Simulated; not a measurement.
Correlation energies from several functionals, in hartree. Species: As3+ [Ar] 3d10 4s2; Zn [Ar] 3d10 4s2; B+ [He] 2s2; Og [Rn] 5f14 6d10 7s2 7p6; Sb3+ [Kr] 4d10 5s2. All-electron calculation, non-relativistic Kohn-Sham, exchange-only PBE, spin-polarised, spherical densities, point nucleus. Program: a radial shooting solver on a logarithmic mesh with Libxc functionals. Every spin shell is full or empty, so the densities are truly spherical. Functionals are evaluated on that one density, not self-consistently.

\begin{tabular}{lrrrrr}
functional & As3+ & Zn & B+ & Og & Sb3+ \\ \hline
PW92 & -2.8158 & -2.6508 & -0.25182 & -12.883 & -4.7265 \\
VWN5 & -2.8290 & -2.6631 & -0.25278 & -12.931 & -4.7472 \\
PBEsol & -1.6910 & -1.6055 & -0.11215 & -8.7193 & -2.9658 \\
LYP & -1.4963 & -1.4290 & -0.10698 & -6.5790 & -2.4949 \\
PW91 & -1.6074 & -1.5190 & -0.10216 & -8.3862 & -2.8364 \\
revTPSS & -1.5009 & -1.4275 & -0.098302 & -7.9033 & -2.6533 \\
SCAN & -1.4884 & -1.4236 & -0.090948 & -7.9046 & -2.6173 \\
B95 & -1.7970 & -1.6738 & -0.10574 & -9.8508 & -3.2223 \\
\end{tabular}

Run times: 5 timed runs behind this needed 0.12 to 0.53 s of wall time each (median 0.27 s), on one thread (processor not recorded).
